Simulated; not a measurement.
`BC(O)O` and `BSC(O)O` differ in one atom or group.

PBE0-D4/def2-TZVP geometries, multiplicity 1. Each molecule was computed in one conformer, which needn't be the lowest.

```csv
property,`BC(O)O`
HOMO energy (B3LYP/def2-TZVPP) / eV,-8.01
HOMO–LUMO gap (PBE0/def2-TZVPP) / eV,8.37
LUMO energy (PBE0/def2-TZVPP) / eV,0.16
HOMO energy (PBE0/def2-TZVPP) / eV,-8.20
LUMO energy (PBE/def2-TZVPP) / eV,-0.76
HOMO–LUMO gap (B3LYP/def2-TZVPP) / eV,7.80
```

(1) What does the change do to each property? (Estimate.)

Answers

(1) The calculation gave: 
```csv
property,`BSC(O)O`,shift
HOMO energy (B3LYP/def2-TZVPP) / eV,-7.86,0.15
HOMO–LUMO gap (PBE0/def2-TZVPP) / eV,6.79,-1.58
LUMO energy (PBE0/def2-TZVPP) / eV,-1.29,-1.45
HOMO energy (PBE0/def2-TZVPP) / eV,-8.08,0.12
LUMO energy (PBE/def2-TZVPP) / eV,-2.20,-1.44
HOMO–LUMO gap (B3LYP/def2-TZVPP) / eV,6.37,-1.43
```

With PBE0 the HOMO rises by 0.12 eV and the LUMO falls by 1.45 eV, so the gap narrows by about 1.57 eV. PBE moves the HOMO by 0.07 eV and ωB97M-V by 0.28 eV.

B3LYP here is the variant with VWN-RPA as its local correlation; programs differ in this.

Positive LUMOs are unbound, so they and the gaps depend on the basis.

Wall times of runs on species here (9 to 10 atoms): PBE0-D4/def2-TZVPP single point (2 runs), 2.6 to 2.7 s each on 2 to 4 threads; PBE0-D4/def2-TZVP vibrational analysis, 98 s on 2 threads. The processor was Arm Neoverse V1. The hosts were shared, so the times are rough. The program was a development build.
